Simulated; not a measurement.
Results of a calculation; reference values are marked as such.
V VIII, 16 electrons, occupied as [Ne] 3s2 3p4.

Code: a radial shooting solver on a logarithmic mesh with Libxc functionals. Model: scalar-relativistic Kohn-Sham, LDA (Slater exchange, Perdew-Wang correlation), spin-polarised, spherical densities, finite nucleus; open shells are filled with parallel spins first; Fermi nuclear charge, rms radius 3.6002 fm.

Energy parts (hartree):
| part | energy |
|---|---|
| total | -930.80002 |
| kinetic | 939.31543 |
| electron-nucleus | -2135.76761 |
| Hartree | 304.70805 |
| exchange-correlation | -39.05589 |

Orbitals (lengths in bohr, moments of r in powers of bohr; r(max) is where P^2 peaks; r(90%) holds 90 % of the orbital's charge):
1s up: occ. 1; eigenvalue (hartree) -201.9306; <r^4> 0.00009132; r(max) 0.04358; r(90%) 0.119
1s down: occ. 1; eigenvalue (hartree) -201.8899; <r^4> 0.00009129; r(max) 0.04358; r(90%) 0.119
2s up: occ. 1; eigenvalue (hartree) -27.29073; <r^4> 0.02205; r(max) 0.2558; r(90%) 0.478
2s down: occ. 1; eigenvalue (hartree) -27.25059; <r^4> 0.02193; r(max) 0.2559; r(90%) 0.478
2p up: occ. 3; eigenvalue (hartree) -23.70181; <r^4> 0.01732; r(max) 0.2077; r(90%) 0.449
2p down: occ. 3; eigenvalue (hartree) -23.65249; <r^4> 0.01723; r(max) 0.2078; r(90%) 0.449
3s up: occ. 1; eigenvalue (hartree) -7.11108; <r^4> 1.133; r(max) 0.7856; r(90%) 1.28
3s down: occ. 1; eigenvalue (hartree) -6.96900; <r^4> 1.158; r(max) 0.7862; r(90%) 1.29
3p up: occ. 3; eigenvalue (hartree) -6.09935; <r^4> 1.322; r(max) 0.7912; r(90%) 1.33
3p down: occ. 1; eigenvalue (hartree) -5.96031; <r^4> 1.362; r(max) 0.7923; r(90%) 1.34

The highest occupied level is 3p down at -162.19 eV. The spin density at the nucleus is -0.4249 e/bohr^3 (1s -0.9266, 2s -0.1148, 3s 0.6165). Spin moment in Bohr magnetons: 2. The electron density at the nucleus is 9907 e/bohr^3 (large components only). For comparison, the ionisation energy in NIST's Atomic Spectra Database is 173.6 eV (semi-empirical). In exact Kohn-Sham theory the highest level is minus the ionisation energy, but local and semilocal functionals leave it too shallow, through self-interaction and a potential that decays too fast; potentials with the right tail come closer. Summed over all electrons, <r^2> = 6.195 bohr^2, which gives a Langevin (diamagnetic) susceptibility term of -4.91 x 10^-6 cm^3/mol.

Cost: the calculation behind this took 0.08 s on one thread (processor not recorded).
